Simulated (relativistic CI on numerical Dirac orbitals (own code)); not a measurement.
# What each ingredient does to the levels of No6+

Base calculation: Dirac-Coulomb-Breit CI, KLI orbitals optimised for each configuration, a model potential for QED, unscaled Slater integrals.

Configurations in the expansion (outside the closed core [Xe] 4f14): 5d¹⁰5f¹⁰6s²6p⁶, 5d¹⁰5f¹²6s²6p⁴, 5d¹⁰5f¹¹6s²6p⁵, 5d¹⁰5f⁹6s²6p⁶6d, 5d¹⁰5f⁹6s²6p⁶7s, 5d¹⁰5f¹⁰6s²6p⁵7s, 5d¹⁰5f⁹6s²6p⁶7p, 5d¹⁰5f¹⁰6s6p⁶6d, 5d¹⁰5f¹²6p⁶, 5d¹⁰5f¹²6s6p⁵, 5d¹⁰5f¹¹6s6p⁶, 5d¹⁰5f⁹6s²6p⁶8s, 5d¹⁰5f⁹6s²6p⁶8p, 5d¹⁰5f⁹6s²6p⁶9s, 5d⁹5f¹¹6s²6p⁶, 5d¹⁰5f¹¹6p⁶7s. Levels of other configurations are missing.

The lowest level and the first level of each name with at least 55 % of one term (blank where a level has no safe partner in the second run):

```tsv
Level	Base (cm⁻¹)	Shift (cm⁻¹)
5d¹⁰5f¹⁰6s²6p⁶ ⁵I8	0.0	0.0
5d¹⁰5f¹⁰6s²6p⁶ ⁵I7	16532.8	+644.1
5d¹⁰5f¹⁰6s²6p⁶ ⁵G6	31613.5	+419.4
5d¹⁰5f¹⁰6s²6p⁶ ⁵F3	33278.3	+310.2
5d¹⁰5f¹⁰6s²6p⁶ ³L9	38568.7	+201.9
5d¹⁰5f¹⁰6s²6p⁶ ³M10	45674.0	+180.4
5d¹⁰5f¹⁰6s²6p⁶ ⁵F2	49518.7	+646.0
5d¹⁰5f¹⁰6s²6p⁶ ³P0	50851.6	-38.0
5d¹⁰5f¹⁰6s²6p⁶ ³P1	53292.1	+607.9
5d¹⁰5f¹⁰6s²6p⁶ ⁵D1	60731.7	+324.3
5d¹⁰5f¹⁰6s²6p⁶ ³M9	62275.0	+630.4
5d¹⁰5f¹¹6s²6p⁵ ⁵K9	70571.2	-6608.5
```

At this charge configurations can still be misplaced by up to about 7 % of their energy. Terms inside the open d or f shell come out 10 to 20 % too wide with unscaled integrals. Levels and lines within the n = 5 or 6 shells can be off by up to 10 % or somewhat more, and those that change n by about 2 %, since core polarisation is missing. Levels that differ in their count of f electrons can be misplaced by several ten thousand cm⁻¹, since the correlation energy of f electrons is missing or only estimated; rates across such gaps can be off by orders of magnitude.

Q: One thing was changed in a second run, which moved the levels as shown. Which?
A. only the first configuration
B. QED terms removed
C. Breit term removed
D. configuration mixing switched off
E. one mean potential for all configurations

A: E. One mean potential for all configurations. One potential for all configurations removes the relaxation of the orbitals, which moves whole configurations and changes the integrals a little.

LS names give the leading component of a level, which can be under half, so a name can repeat, a term be missing and a line seem to break the LS rules.

Run times: of two timed runs behind this, the shorter took 16 s of wall time and the longer 18 s, on one thread (processor not recorded).
